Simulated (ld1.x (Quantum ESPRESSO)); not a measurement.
## Building the ultrasoft potential for Mg (Z = 12) (PBE, non-relativistic).

ld1.x (Quantum ESPRESSO) 7.5 input, shortened:

```
&input
   title='Mg', zed=12., rel=0, dft='PBE', iswitch=3,
   config='[Ne] 3s1.5 3p0'
 /
 &inputp
   pseudotype=3, tm=.true., lloc=-1, rcloc=0.95,
   nlcc=.false.
 /
4
2S  1  0   2.00   0.00  0.95  1.20  0.0
3S  2  0   1.50   0.00  0.95  1.20  0.0
2P  2  1   6.00   0.00  1.00  1.52  0.0
3P  3  1   0.00   0.00  1.00  1.52  0.0
 &test
   configts(1)='2s2 2p6 3s1.5 3p0'
 /
```

All-electron outer shells of the reference configuration (PBE, non-relativistic, ld1.x):

```json
{"shell": "2s", "level (eV)": "-83.81", "outermost node (bohr)": "0.18", "outermost maximum (bohr)": "0.55"}
{"shell": "2p", "level (eV)": "-50.91", "outermost node (bohr)": "–", "outermost maximum (bohr)": "0.48"}
{"shell": "3s", "level (eV)": "-7.91", "outermost node (bohr)": "0.90", "outermost maximum (bohr)": "2.47"}
{"shell": "3p", "level (eV)": "-4.05", "outermost node (bohr)": "0.95", "outermost maximum (bohr)": "3.13"}
```

What the tests gave:

```json
{"Configuration tests": "test run stopped at test 3 of 7 (negative rho), 1 before it not solved", "Lowest eigenvalue of the overlap operator": "0.06 (p channel)"}
```

A Bessel basis up to 400 Ry misses an occupied level by 1.70 Ry, so cutoffs and ghosts were not judged. The potential misses its own reference levels by up to 0.8 eV.

Generation and tests took about 2.2 s on one core of a shared server CPU.
